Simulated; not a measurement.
C₆H₁₇InS⁺, that is In(H2S)Et3 with one electron fewer, relaxed as a doublet with UKS r2SCAN-D4/def2-SVP, starting from the r2SCAN-D4/def2-SVP geometry of the neutral singlet. Force threshold 0.03 eV/Å.

In the def2 sets In takes a core potential; there is no spin–orbit coupling.

Start:

Cartesian coordinates in Å:
```
In -0.137 0.268 -0.011
S 2.112 -1.358 0.906
H 2.099 -0.795 2.136
H 1.305 -2.370 1.301
C -1.572 -0.826 1.264
C -2.990 -0.252 1.235
H -1.180 -0.818 2.298
H -1.583 -1.884 0.943
H -3.689 -0.813 1.884
H -3.016 0.797 1.576
H -3.420 -0.268 0.219
C 0.085 -0.354 -2.110
C 0.097 -1.871 -2.299
H 1.010 0.099 -2.510
H -0.745 0.097 -2.685
H 0.191 -2.167 -3.360
H 0.944 -2.346 -1.769
H -0.824 -2.343 -1.915
C 0.765 2.144 0.709
C 2.135 2.440 0.100
H 0.823 2.102 1.812
H 0.060 2.964 0.481
H 2.571 3.387 0.471
H 2.871 1.647 0.323
H 2.087 2.519 -0.999
```

```json
{"step": "1", "energy (eV)": "-22489.6699", "largest force component (eV/Å)": "2.828", "SCF passes": "51"}
{"step": "2", "energy (eV)": "-22490.1127", "largest force component (eV/Å)": "0.864", "SCF passes": "30"}
{"step": "3", "energy (eV)": "-22490.2629", "largest force component (eV/Å)": "0.538", "SCF passes": "29"}
{"step": "4", "energy (eV)": "-22490.3423", "largest force component (eV/Å)": "0.678", "SCF passes": "29"}
{"step": "5", "energy (eV)": "-22490.3924", "largest force component (eV/Å)": "0.544", "SCF passes": "25"}
{"step": "6", "energy (eV)": "-22490.4316", "largest force component (eV/Å)": "0.302", "SCF passes": "22"}
{"step": "7", "energy (eV)": "-22490.4404", "largest force component (eV/Å)": "0.155", "SCF passes": "22"}
{"step": "8 (rejected)", "energy (eV)": "-22490.4107", "largest force component (eV/Å)": "0.857", "SCF passes": "22"}
{"step": "9", "energy (eV)": "-22490.4492", "largest force component (eV/Å)": "0.057", "SCF passes": "23"}
{"step": "10", "energy (eV)": "-22490.4521", "largest force component (eV/Å)": "0.081", "SCF passes": "20"}
{"step": "11", "energy (eV)": "-22490.4552", "largest force component (eV/Å)": "0.202", "SCF passes": "21"}
{"step": "12", "energy (eV)": "-22490.4581", "largest force component (eV/Å)": "0.158", "SCF passes": "21"}
{"step": "13", "energy (eV)": "-22490.4626", "largest force component (eV/Å)": "0.133", "SCF passes": "22"}
{"step": "14", "energy (eV)": "-22490.4646", "largest force component (eV/Å)": "0.144", "SCF passes": "21"}
{"step": "15", "energy (eV)": "-22490.4679", "largest force component (eV/Å)": "0.083", "SCF passes": "22"}
{"step": "16", "energy (eV)": "-22490.4682", "largest force component (eV/Å)": "0.036", "SCF passes": "21"}
{"step": "17", "energy (eV)": "-22490.4695", "largest force component (eV/Å)": "0.028", "SCF passes": "21"}
{"step": "18", "energy (eV)": "-22490.4702", "largest force component (eV/Å)": "0.025", "SCF passes": "21"}
{"step": "19", "energy (eV)": "-22490.4705", "largest force component (eV/Å)": "0.026", "SCF passes": "21"}
{"step": "20", "energy (eV)": "-22490.4708", "largest force component (eV/Å)": "0.032", "SCF passes": "21"}
{"step": "21", "energy (eV)": "-22490.4713", "largest force component (eV/Å)": "0.048", "SCF passes": "21"}
{"step": "22", "energy (eV)": "-22490.4715", "largest force component (eV/Å)": "0.096", "SCF passes": "20"}
{"step": "23", "energy (eV)": "-22490.4717", "largest force component (eV/Å)": "0.078", "SCF passes": "22"}
{"step": "24", "energy (eV)": "-22490.4721", "largest force component (eV/Å)": "0.040", "SCF passes": "16"}
{"step": "25", "energy (eV)": "-22490.4724", "largest force component (eV/Å)": "0.012", "SCF passes": "22"}
```

Force components are those of the run's own axes.

End:

```xyz
25

In   -0.083    0.386    0.708
S     2.172   -1.317    1.098
H     2.826   -0.618    2.055
H     1.648   -2.197    1.983
C    -1.653   -1.007    1.248
C    -3.030   -0.637    0.709
H    -1.640   -1.036    2.351
H    -1.317   -1.994    0.889
H    -3.776   -1.387    1.022
H    -3.381    0.337    1.086
H    -3.059   -0.599   -0.392
C     0.000   -0.165   -1.786
C    -0.313   -1.593   -2.029
H     1.044    0.171   -1.848
H    -0.750    0.596   -2.048
H    -0.237   -1.792   -3.119
H     0.402   -2.279   -1.548
H    -1.340   -1.864   -1.742
C     1.023    2.248    0.720
C     2.218    2.309   -0.222
H     1.324    2.372    1.776
H     0.290    3.043    0.505
H     2.772    3.251   -0.076
H     2.940    1.490   -0.058
H     1.918    2.283   -1.282
```

By distances, no bond broke or formed. The bond that changes most is In1–C12, from 2.20 to 2.56 Å (atoms count from 1).

The force fell under the threshold at step 17, but the optimiser went on and released 0.003 eV more. No frequencies were taken in this run, so the end may be a saddle point.

Hardware: 4 threads of Arm Neoverse V2 on a shared host. Wall time 3.6 min.
